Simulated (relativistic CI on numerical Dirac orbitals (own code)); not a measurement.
## Slater and spin-orbit integrals, Hs⁹⁰⁺

Method of calculation: Dirac-Coulomb-Breit CI, orbitals from a KLI potential per configuration, QED by a radiative potential, unscaled Slater integrals (own radial code, finite nucleus).

Slater integrals F^k, G^k are unscaled and averaged over j, outside the closed core [Ne]; ζ comes from projecting the Hamiltonian with its Breit term on Σ l·s of the shell.

- 3s²3p⁵3d: ζ(3p) = 1.2797e+07, F^2(3p,3d) = 853840, G^1(3p,3d) = 901970, G^3(3p,3d) = 600860, ζ(3d) = 1.4405e+06 cm⁻¹; <r>(3p) = 0.1129, <r^2>(3p) = 0.01499, <r>(3d) = 0.1041, <r^2>(3d) = 0.01252 (bohr units).
- 3s3p⁶3d: G^2(3s,3d) = 764290, ζ(3d) = 1.4457e+06 cm⁻¹; <r>(3s) = 0.1086, <r^2>(3s) = 0.01365, <r>(3d) = 0.1041, <r^2>(3d) = 0.01253 (bohr units).
- 3s²3p⁵4s: ζ(3p) = 1.2863e+07, G^1(3p,4s) = 129900 cm⁻¹; <r>(3p) = 0.1127, <r^2>(3p) = 0.01492, <r>(4s) = 0.2081, <r^2>(4s) = 0.04913 (bohr units).

Averages of the first 10 configurations, taken without configuration mixing, which lowers the lowest level and can move excited configurations by several eV; other configurations of the list can lie among them:

```csv
Configuration,Parity,States,Average energy above the lowest level (eV)
3s²3p⁶,even,1,1.1
3s²3p⁵3d,odd,60,1481.6
3s3p⁶3d,even,20,3471.1
3s²3p⁵4s,odd,12,6167.7
3s²3p⁵4p,even,36,6944.1
3s²3p⁵4d,odd,60,7549.0
3s²3p⁵4f,even,84,7812.0
3s3p⁶4s,even,4,8165.9
3p⁶3d²,even,45,6960.6
3p⁵3d³,odd,720,8435.8
```

Time and hardware: the run behind this took 2.6 s of wall time on one thread of Arm Neoverse N1. The host was shared, so the time is rough.
